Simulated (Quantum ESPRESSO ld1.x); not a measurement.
Values are calculated unless marked as measured or tabulated.
All-electron atom: Ac2+ in [Rn] 7s1.

Level of theory: non-relativistic Kohn-Sham, LDA (Slater exchange, Perdew-Zunger correlation), spin-polarised, spherical densities, point nucleus; open shells are filled with parallel spins first; relativity is left out, which matters for an element this heavy (ld1.x of Quantum ESPRESSO 7.5).

Energy parts (hartree):
part                       energy
total                 -23715.8174
kinetic                23709.0105
electron-nucleus      -56239.5427
Hartree                 9216.9590
exchange-correlation    -402.2441

Orbitals (lengths in bohr, moments of r in powers of bohr; r(max) is where P^2 peaks):
| orbital | occ. | eigenvalue (hartree) | r(max) | <1/r> | <r^4> |
|---|---|---|---|---|---|
| 1s up | 1 | -3443.63 | 0.01129 | 88.40 | 3.754e-07 |
| 1s down | 1 | -3443.63 | 0.01129 | 88.40 | 3.754e-07 |
| 2s up | 1 | -593.148 | 0.06114 | 20.93 | 0.00005909 |
| 2s down | 1 | -593.148 | 0.06114 | 20.93 | 0.00005909 |
| 2p up | 3 | -573.288 | 0.04732 | 20.98 | 0.00003668 |
| 2p down | 3 | -573.287 | 0.04732 | 20.98 | 0.00003668 |
| 3s up | 1 | -147.845 | 0.1657 | 8.209 | 0.001925 |
| 3s down | 1 | -147.844 | 0.1657 | 8.209 | 0.001925 |
| 3p up | 3 | -138.178 | 0.1553 | 8.175 | 0.001675 |
| 3p down | 3 | -138.178 | 0.1553 | 8.175 | 0.001675 |
| 3d up | 5 | -120.066 | 0.1212 | 8.123 | 0.001078 |
| 3d down | 5 | -120.066 | 0.1212 | 8.123 | 0.001078 |
| 4s up | 1 | -36.6810 | 0.3632 | 3.686 | 0.03853 |
| 4s down | 1 | -36.6806 | 0.3632 | 3.686 | 0.03853 |
| 4p up | 3 | -32.2845 | 0.3602 | 3.609 | 0.04000 |
| 4p down | 3 | -32.2842 | 0.3602 | 3.609 | 0.03999 |
| 4d up | 5 | -24.0933 | 0.3483 | 3.453 | 0.04267 |
| 4d down | 5 | -24.0930 | 0.3483 | 3.453 | 0.04267 |
| 4f up | 7 | -12.8010 | 0.2980 | 3.199 | 0.04730 |
| 4f down | 7 | -12.8006 | 0.2980 | 3.199 | 0.04730 |
| 5s up | 1 | -8.23325 | 0.7572 | 1.682 | 0.7253 |
| 5s down | 1 | -8.23247 | 0.7572 | 1.682 | 0.7251 |
| 5p up | 3 | -6.58504 | 0.7839 | 1.591 | 0.9008 |
| 5p down | 3 | -6.58418 | 0.7839 | 1.591 | 0.9005 |
| 5d up | 5 | -3.74199 | 0.8546 | 1.382 | 1.598 |
| 5d down | 5 | -3.74086 | 0.8546 | 1.382 | 1.597 |
| 6s up | 1 | -1.70416 | 1.636 | 0.7240 | 17.83 |
| 6s down | 1 | -1.70121 | 1.636 | 0.7249 | 17.66 |
| 6p up | 3 | -1.24436 | 1.797 | 0.6420 | 29.13 |
| 6p down | 3 | -1.24005 | 1.796 | 0.6441 | 28.49 |
| 7s up | 1 | -0.50992 | 3.739 | 0.3136 | 436.4 |
| 7s down | 0 | -0.48431 | 3.709 | 0.3146 | 445.7 |

The highest occupied level is 7s up at -13.876 eV. For comparison, the ionisation energy in NIST's Atomic Spectra Database is 17.44 eV (semi-empirical). In exact Kohn-Sham theory the highest level is minus the ionisation energy, but local and semilocal functionals leave it too shallow, through self-interaction and a potential that decays too fast; potentials with the right tail come closer. Spin moment in Bohr magnetons: 1. Virial ratio -V/T = 2.00029. The density falls to 0.001 e/bohr^3 at r = 4.70 bohr. Summed over all electrons, <r^2> = 73.79 bohr^2, which gives a Langevin (diamagnetic) susceptibility term of -58.4 x 10^-6 cm^3/mol.

Time and hardware: the calculation behind this needed 1.6 s on one thread (processor not recorded).
